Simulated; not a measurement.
CH5NO2Si, SMILES `N[Si]1(O)CO1`. Charge 0, multiplicity 1.

Z-matrix (Å, degrees):
```
Si
O 1 1.630
C 1 1.797 2 123.3
N 1 1.679 2 104.8 3 -158.5
O 1 1.635 2 122.1 3 63.1
H 2 0.958 1 117.0 3 -14.2
H 3 1.089 1 123.3 2 -156.5
H 3 1.089 1 123.8 2 11.0
H 4 1.004 1 122.5 2 13.1
H 4 1.004 1 123.3 2 -166.5
```

Task: What are the harmonic wavenumbers in cm⁻¹ at PBE0-D4/def2-TZVP (finite differences of forces, unscaled)? (An estimate is asked.)

Result: the program gave: 105, 203, 240, 284, 302, 342, 357, 649, 718, 758, 789, 844, 857, 996, 1092, 1094, 1154, 1468, 1568, 3089, 3160, 3645, 3749, 3932.

Task: Is this a minimum?

Result: Yes, all 24 modes are real.

Task: Give the ideal-gas thermochemistry at 298.15 K and 1 bar (rigid rotor, harmonic oscillator; point group C1, symmetry number 1).

Result: Zero-point energy 187.8 kJ/mol; H(298) − E = 208.3 kJ/mol; entropy 333.3 J/(mol·K), of which translation 165.1, rotation 108.4, vibration 59.7; G(298) − E = 108.9 kJ/mol.

Wall-clock times of runs on this molecule (10 atoms): PBE0-D4/def2-TZVP relaxation, 56 s; PBE0-D4/def2-TZVP vibrational analysis, 1.9 min. They ran on 4 threads of Intel Xeon Platinum 8375C. The hosts were shared, and the program was a development build.
